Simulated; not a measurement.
Reactions of C₂H₆AlClO₂, SMILES `C[O][Al]([Cl])[O]C`.

Calculated with an electronic-structure code (gas phase, PBE0-D4/def2-TZVP geometries, no zero-point term in ΔE). CCSD(T)/CBS is the MP2 limit (def2-TZVPP, def2-QZVPP) plus CCSD(T) − MP2 in def2-TZVPP, frozen cores. This one scheme is used for every species. def2 core potentials past Kr. For Mo outer-core shells are correlated without core-valence functions, which leaves a few kJ/mol of doubt a bond. Each species was taken in one conformer, which may not be the lowest.

(1) Order these by ΔE at CCSD(T)/CBS, lowest first. (Best estimate.)
A. `C[O][Al]([Cl])[O]C` + `BN[SiH2]C` → `BN(C)[SiH2]C` + `C[O][Al]([OH])[Cl]`
B. `C[O][Al]([Cl])[O]C` + `C[N]=[Mo](=[O])([OH])[F]` → `C[N]=[Mo](=[O])([F])[O]C` + `C[O][Al]([OH])[Cl]`
C. `C[O][Al]([Cl])[O]C` + `CNBN` → `CN(C)BN` + `C[O][Al]([OH])[Cl]`

Largest T1 diagnostic: 0.022, for `C[N]=[Mo](=[O])([OH])[F]`.

## Answers

(1) C (-9.1 kcal/mol), A (-6.8 kcal/mol), B (-4.0 kcal/mol).

Wall times of runs on species here: PBE0-D4/def2-TZVP vibrational analysis (7 runs), 86 s to 3.8 min each. They ran on 2 to 8 threads of various AMD EPYC, Arm Neoverse and Intel Xeon processors (where recorded), plus one NVIDIA H100 GPU for one of the runs. Some shared hosts and GPUs; development build.
